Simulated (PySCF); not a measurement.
# What settings do to a single point of [Ra(H2O)3]2+

The sound run of [Ra(H2O)3]2+ (singlet) uses PySCF 2.14.0, RKS TPSS, Ra CRENBL with ECP78, O def2-SVP, H def2-SVP; non-relativistic Hamiltonian with scalar-relativistic core potentials where named; density fitting; no spin-orbit coupling, grid (50, 194), threshold 1e-8 Eh and 55 cycles, at the relaxed geometry:

```xyz
10

Ra    0.0000    0.0000    0.0000
O     2.7430    0.0000    0.0000
H     3.3537   -0.6781    0.3600
H     3.3537    0.6781   -0.3600
O    -1.3715    2.3755    0.0000
H    -1.0896    3.2434    0.3600
H    -2.2641    2.5654   -0.3600
O    -1.3715   -2.3755    0.0000
H    -2.2641   -2.5653    0.3600
H    -1.0896   -3.2434   -0.3600
```

There Ra1 has a Mulliken charge of 1.53 e and the dipole about the centre of mass is 0.00 D. Each run below changes one thing and starts from free metal ions and neutral atoms unless it says otherwise; with 55 cycles, smearing, a level shift and second-order steps follow where DIIS fails, and their cycles count. Energy shifts count from the sound run.

```tsv
change	outcome	cycles	energy shift (eV)	largest force component (eV/Å)	charge on Ra1 (e)	dipole about the centre of mass (D)
grid (15, 26)	converged	9	1.17	3.43	1.54	0.01
charge changed by +4, spin kept, limit 83 cycles	not converged	83	–	–	–	–
all coordinates × 1.05	converged	9	0.41	1.91	1.56	0.00
```

How does the run with this change end: threshold 0.0001?

outcome converged, cycles 5, energy shift (eV) 0.0001, largest force component (eV/Å) 0.02, charge on Ra1 (e) 1.53, dipole about the centre of mass (D) 0.00.

Unsound on purpose, so not properties of the compound: grid (15, 26).

Forces carry noise of the integration grid, about 0.01 to 0.03 eV/Å.

No frequency check is given that shows the relaxed geometry to be a minimum.

Run times: 6 timed runs behind this (inputs of 10 atoms; 1 unconverged or failed) lasted 2.9 s to 2.9 min of wall time each (median 19 s), on 2 threads of Arm Neoverse V1. The hosts were shared, so the times are rough.
